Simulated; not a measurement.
Initial-state core-level shifts of the radon ion Rn2+ when its valence configuration changes from [Hg] 6p4. Calculated with a radial shooting solver on a logarithmic mesh with Libxc functionals: scalar-relativistic Kohn-Sham, r2SCAN, spin-polarised, spherical densities, finite nucleus; open shells are filled with parallel spins first (spin-orbit coupling, left out, can overturn this in heavy ions); meta-GGA in the generalised Kohn-Sham scheme; Fermi nuclear charge, rms radius 5.6915 fm. Shifts are changes of the shell-averaged eigenvalues in eV (positive: less bound); the change of the density at the nucleus, which sets a Mossbauer isomer shift, is in e/bohr^3, on a base of 4.092e+06.

| valence | 2p | 4s | 4d | 5s | density at nucleus |
|---|---|---|---|---|---|
| [Xe] 4f13 5d10 6s2 6p5 | -26.271 | -24.411 | -22.801 | -12.023 | +428.0 |
| [Xe] 4f14 5d10 6s1 6p5 | -1.806 | -1.822 | -1.815 | -1.787 | -587.2 |
| [Xe] 4f14 5d9 6s2 6p5 | -7.877 | -7.479 | -7.444 | -6.606 | +119.8 |
| [Xe] 4f14 5d10 6p6 | -3.624 | -3.650 | -3.634 | -3.574 | -1183.0 |
| [Xe] 4f12 5d10 6s2 6p6 | -53.261 | -49.176 | -45.922 | -24.072 | +874.5 |
| [Xe] 4f13.5 5d10 6s0.5 6p6 | -15.727 | -14.860 | -14.048 | -8.647 | -702.1 |
| [Xe] 4f13.5 5d10 6s1.5 6p5 | -13.940 | -13.061 | -12.257 | -6.891 | -91.8 |
| [Xe] 4f14 5d10 6s1.5 6p4.5 | -0.905 | -0.914 | -0.910 | -0.897 | -295.1 |
| [Xe] 4f13 5d9 6s2 6p6 | -34.323 | -31.992 | -30.341 | -18.607 | +558.6 |

Time and hardware: 10 timed runs behind this took 0.26 to 0.28 s of wall time each (median 0.28 s), on one thread (processor not recorded).
